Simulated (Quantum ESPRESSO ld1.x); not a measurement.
All-electron atom: U42+ in 1s1 2s2 2p6 3s2 3p6 3d10 4s2 4p6 4d10 4f5 (not the ground configuration). Calculated with ld1.x of Quantum ESPRESSO 7.5: Dirac Kohn-Sham, PBEsol, spin-unpolarised, spherical densities, point nucleus; open shells fill j = l - 1/2 first.

Radial electron density D(r) = 4 pi r^2 rho(r):

r (bohr)  D(r) (e/bohr)
0.002042          33.43
0.002596          42.99
0.0033            53.79
0.004195          65.03
0.005333          75.40
0.00678           83.28
0.008619          87.37
0.01096           88.04
0.01393           88.64
0.01771           95.63
0.02251           115.1
0.02885           146.8
0.03667           173.4
0.04662           176.8
0.05926           157.7
0.07534           146.2
0.09577           161.8
0.1217            169.7
0.1548            132.4
0.1968            91.32
0.2501            93.78
0.318             94.17
0.4042            55.15
0.5139            16.17
0.6533            2.127
0.8304           0.1077
1.056          0.001697

D(r) has 4 maxima, at r = 0.0104, 0.0423, 0.114, 0.287 bohr, and minima at 0.0120, 0.0736, 0.215 bohr, inside which lie 0.79, 9.94, 28.93 electrons.

The run behind this needed 0.8 s on one thread (processor not recorded).
